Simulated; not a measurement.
Input:

Input:
```yaml
crystal:
  periodic: [false, false, false]
  atoms:
    - {symbol: C, position_ang: [2.95821207, -0.82848518, 0.16305820]}
    - {symbol: C, position_ang: [1.89621673, 0.18012418, -0.07580674]}
    - {symbol: C, position_ang: [0.47106743, -0.41438914, -0.04676471]}
    - {symbol: C, position_ang: [-0.60981536, 0.64497394, -0.29379779]}
    - {symbol: C, position_ang: [-1.98906389, 0.06491962, -0.31499527]}
    - {symbol: C, position_ang: [-2.96119200, 0.36944731, 0.53523753]}
    - {symbol: H, position_ang: [3.33398611, -1.44033652, -0.64613452]}
    - {symbol: H, position_ang: [3.27242282, -1.07881671, 1.16731728]}
    - {symbol: H, position_ang: [2.04333979, 0.66034705, -1.04919279]}
    - {symbol: H, position_ang: [1.95087531, 0.97180129, 0.67845260]}
    - {symbol: H, position_ang: [0.29569316, -0.89362524, 0.91968664]}
    - {symbol: H, position_ang: [0.39482370, -1.20201076, -0.80203955]}
    - {symbol: H, position_ang: [-0.54740138, 1.42114567, 0.47419730]}
    - {symbol: H, position_ang: [-0.40566772, 1.13347101, -1.25402949]}
    - {symbol: H, position_ang: [-2.17875155, -0.67621602, -1.08826671]}
    - {symbol: H, position_ang: [-2.81487040, 1.09991105, 1.32341639]}
    - {symbol: H, position_ang: [-3.93699981, -0.09521523, 0.47500530]}
basis:
  gaussian:
    orbitals: 6-31G
magnetization: {spin_polarized: true, initial_magnetization: 1}
correlation: {method: ccsd_t, electrons: outside_noble_gas}
```

Q: What final total energy does it print?

A: -234.05974 Eh (CCSD(T)/6-31G). The basis has 76 functions.

It need not be the lowest isomer of its formula.
